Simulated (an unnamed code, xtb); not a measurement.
**Relative energy of two structures of CFNaO**

Structure I: a singlet given by its coordinates. Structure II: a singlet given by its coordinates. Both are isolated molecules in the gas phase, relaxed with PBE0-D4/def2-TZVP.

I (Å):

```yaml
atoms:
  - { symbol: C, position_ang: [-0.8102, -0.2117, 0.0425] }
  - { symbol: F, position_ang: [1.4416, -0.1340, 0.4678] }
  - { symbol: Na, position_ang: [0.8129, 1.6822, 0.0705] }
  - { symbol: O, position_ang: [-1.1406, -1.2844, 0.1412] }
```

Close contacts (Å): C1–Na3 2.49, C1–O4 1.13, F2–Na3 1.96.

II (Å):

```csv
atom,x (Å),y (Å),z (Å)
C,-1.2374,-0.9690,0.0210
F,-1.1831,1.2788,-0.4692
Na,0.3086,0.8448,-1.6648
O,-0.3761,-1.2918,-0.6548
```

Close contacts (Å): C1–Na3 2.92, C1–O4 1.14, F2–Na3 1.96, Na3–O4 2.46.

Energies in hartree; the thermal terms are from PBE0-D4/def2-TZVP harmonic frequencies (ideal gas, rigid rotor, one conformer each, 200 K, 1 atm) and include the zero-point energy:

|  | I | II |
| --- | --- | --- |
| E, CCSD(T)/def2-TZVPP | −374.985897 | −374.981964 |
| zero-point energy | 0.007945 | 0.007461 |
| H(200 K) − E | 0.011747 | 0.011396 |
| G(200 K) − E | −0.009702 | −0.010328 |

Question: Work out ΔE, ΔE₀, ΔH and ΔG for I → II in kcal/mol (1 Eh = 627.51 kcal/mol) and the equilibrium ratio [II]/[I].

Answer: 1. ΔE = −374.981964 − (−374.985897) = +0.003933 Eh = +2.47 kcal/mol.
2. ΔE₀ = ΔE + ΔZPE = +0.003933 + (−0.000484) Eh = +2.16 kcal/mol.
3. ΔH = ΔE + (−0.000351) Eh = +2.25 kcal/mol.
4. ΔG = ΔE + (−0.000626) Eh = +2.08 kcal/mol, so ΔS = (ΔH − ΔG)/T = +3.6 J/(mol K).
5. kT = 0.6334 mEh, so K = [II]/[I] = exp(−ΔG/kT) = exp(−5.22) ≈ 0.0054.

Structure I is favoured at this temperature. An error of 1 kcal/mol in ΔG would change K by a factor of 12. HF/def2-TZVPP found them nearly level. Mirror images and further conformers aren't counted.

Other levels gave ΔE = +3.2 (PBE0-D4/def2-TZVP); +0.1 (HF/def2-TZVPP); +3.8 (MP2/def2-TZVPP) kcal/mol. The correlated steps freeze 4 core orbitals; the last core shell of Na is correlated, in a basis made for valence electrons. Programs: unnamed code.

The unnamed code was a development build.
